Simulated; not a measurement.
# Isomers

Structures of C3H5B, singlet, relaxed at PBE0-D4/def2-TZVP (vibrations not checked; lower isomers may exist, and structures with a doubtful reference or unclear bonds are left out). Basis: def2-TZVPP; cores frozen in the correlated methods. B3LYP uses VWN-RPA correlation.

Task: Rank them by CCSD(T) energy, lowest first, and give each one's height above the lowest. Links in brackets join atoms within 1.22 times the sum of their covalent radii (1.1 for two metals). (To be estimated.)
A.
C₃H₅B ([CH][C][B]1([CH2])[H][H]1)
```
9
angstrom
B 0.0808 -0.0436 -0.3222
C -0.4206 0.9545 -1.2096
C 0.0757 -0.4056 1.1452
C 0.0710 -0.6937 2.3169
H -0.2299 0.9295 -2.2775
H -1.0202 1.7980 -0.8819
H 1.0977 -0.6344 -0.9879
H 0.3706 -1.1053 -1.1066
H 0.0624 -0.9416 3.3527
```
B.
C₃H₅B ([CH2][B][CH][CH2])
```
9
angstrom
B 0.1782 -0.4349 0.5685
C -0.2167 -0.3813 -0.8873
C -0.4894 0.7879 -1.4771
C 0.5577 -0.4521 1.8962
H -0.6943 0.8632 -2.5413
H -0.5023 1.7134 -0.9108
H 1.5129 -0.0612 2.2329
H -0.2147 -1.2826 -1.4967
H -0.0745 -0.8564 2.6806
```
C.
C₃H₅B ([CH2][C]1[BH][CH2]1)
```
9
angstrom
C -0.5845 1.1262 -0.9596
C 0.0289 0.1791 -0.2649
B 1.1088 -0.8000 0.0386
C -0.1148 -0.6513 0.9748
H -0.1518 1.5139 -1.8774
H -1.5353 1.5525 -0.6475
H 2.1378 -1.3332 -0.2043
H -0.8840 -1.4253 0.9961
H -0.0049 -0.1619 1.9441
```
D.
C₃H₅B ([CH3][C]1[BH][CH]1)
```
9
angstrom
C -0.0331 0.9912 -0.8846
C -0.0057 -0.0568 0.1518
C 0.1165 -1.3933 0.2873
B -0.0505 -0.6138 1.5141
H 0.0775 0.5927 -1.8954
H -0.9716 1.5486 -0.8238
H 0.7646 1.7158 -0.7000
H 0.2485 -2.2662 -0.3390
H -0.1464 -0.5183 2.6897
```

Result: The calculation gives: D (0.0 kJ/mol), B (45.7 kJ/mol), C (108.8 kJ/mol), A (218.1 kJ/mol). Heights count from the lowest.

Task: Do PBE-D4, r2SCAN-D4, PBE0-D4, B3LYP-D4, wB97M-V, HF, MP2 give the same order? (A judgement: the text doesn't fix the answer.)

Result: Computed: All do.

No T1 diagnostic of these runs exceeds 0.014. The restricted Hartree–Fock reference is unstable towards an unrestricted one at one or more of these structures.

For scale, one of the runs: CCSD(T)/def2-TZVPP, 194 basis functions, launched by `dft run in.yaml --threads 2 --pin off --events-out ev --progress --plain --max-ram 4352MiB`. The run took 63 s on 2 CPU threads of an Arm Neoverse V1 (shared host), with 2.3 GiB of host memory at its peak.
